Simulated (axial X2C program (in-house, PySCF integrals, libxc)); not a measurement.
# Spin–orbit effects down a group: molecules with Ca (ions), CCSD(T)

All values come from calculations with an axial X2C code built on PySCF integrals, spin-free (one-electron X2C) or two-component (2c: spin–orbit coupling with atomic mean-field Coulomb and Gaunt terms, which also bring small scalar terms), in Dyall basis sets with cores contracted in-house; open shells are unrestricted.

Basis sets: At dyall-cv3z, Br dyall-cv3z, Ca dyall-cv3z, Cl dyall-av3z, F dyall-av3z, I dyall-cv3z. Frozen shells (counts by l): CaF⁺ Ca 3s2p, F 1s, 8 electrons correlated; CaCl⁺ Ca 3s2p, Cl 2s1p, 8 electrons correlated; CaBr⁺ Br 3s2p1d, Ca 3s2p, 8 electrons correlated; CaI⁺ I 4s3p2d, Ca 3s2p, 8 electrons correlated; CaAt⁺ At 5s4p3d1f, Ca 3s2p, 8 electrons correlated. Coupled cluster in natural virtuals with an MP2 remainder. Where the outer core of a metal is frozen, bonds come out longer and ionisation energies lower.

```csv
molecule,spin-free state,Re (Å),ωe (cm⁻¹),De (eV),2c state,Re 2c (Å),ωe 2c (cm⁻¹),De 2c (eV)
CaF⁺,"M_S = 0, Λ = 0",1.915,656.1,5.71,Ω = 0,1.916,656.1,5.70
CaCl⁺,"M_S = 0, Λ = 0",2.384,428.4,4.18,Ω = 0,2.384,428.4,4.14
CaBr⁺,"M_S = 0, Λ = 0",2.533,336.2,3.63,Ω = 0,2.534,335.9,3.49
CaI⁺,?,?,?,?,?,?,?,?
CaAt⁺,"M_S = 0, Λ = 0",2.844,258.5,2.75,Ω = 0,2.868,244.8,2.03
```

(1) Estimate the 2c Re and ωe of CaI⁺ as the mean of its neighbours in the table.

Fragments in 2c: Ca+ + F, Ca+ + Cl, Br + Ca+, I + Ca+, At + Ca+. Each entry is the lowest single determinant of a limited PBE0 search at one distance. De goes to single-determinant-based atoms at the same level (for ions the charge split of lowest energy) and is withheld (n/a) where an atom does not fit its ground term or J level. Main or longest-lived isotopes.

## Answers

(1) Re ≈ 2.701 Å, ωe ≈ 290.4 cm⁻¹. The CCSD(T) runs give the row below, so the estimate misses by -0.061 Å and 7.0 cm⁻¹.

```csv
molecule,spin-free state,Re (Å),ωe (cm⁻¹),De (eV),2c state,Re 2c (Å),ωe 2c (cm⁻¹),De 2c (eV)
CaI⁺,"M_S = 0, Λ = 0",2.759,284.9,3.02,Ω = 0,2.762,283.4,2.74
```

Time and hardware: 10 timed runs behind this (inputs of 2 atoms) took 8.4 to 19 s of wall time each (median 14 s), on one thread of various Arm Neoverse processors (where recorded). Some hosts were shared with other jobs.
